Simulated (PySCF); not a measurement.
# A survey of ¹⁷O NMR shifts

Calculated, not measured (PySCF): shieldings: GIAO PBE0/pcSseg-1, coordinates at the GFN2-xTB level. Non-relativistic Hamiltonian, one averaged value for each set of equivalent atoms, no solvent, a single conformation.

Shieldings were converted by a linear fit to measured shifts: ¹⁷O (scatter 10.7 ppm rms, 12.2 ppm with the 3 outliers that the fit left out vs liquid water, solution or neat liquid). A few per cent of atoms miss by over 2 rms, more outside the fitted compound classes.

(1) Give the ¹⁷O shifts of `CC(C)N[Si@@H]1C=CCO1`, `CCCN[Si@@H]1C=CCO1`.

(2) Order these by ¹⁷O shift, lowest first.
A. C=C([SiH2]N)C(=O)CCC
B. CN(C)C(=O)C/C=C\[SiH3]
C. C=C[C@H](C)N[SiH2]C(C)=O
D. CCO[SiH](F)F

Results:

(1) 
```
            compound                                   environment  δ (ppm)
CC(C)N[Si@@H]1C=CCO1  oxygen bonded to C, Si, in a 5-membered ring     -1.9
  CCCN[Si@@H]1C=CCO1  oxygen bonded to C, Si, in a 5-membered ring     -2.3
```

(2) D (19.3 ppm, oxygen bonded to C, Si), B (348.1 ppm, amide-type carbonyl oxygen), A (564.0 ppm, ketone oxygen), C (712.3 ppm, carbonyl oxygen).

Timing: 6 timed runs behind this (PBE0/pcSseg-1 NMR shielding; inputs of 12 to 22 atoms) needed 12 s to 1.8 min of wall time each (median 86 s), on one thread of Arm Neoverse N1 or Arm Neoverse V1. The hosts were shared with other jobs, which can slow a run.
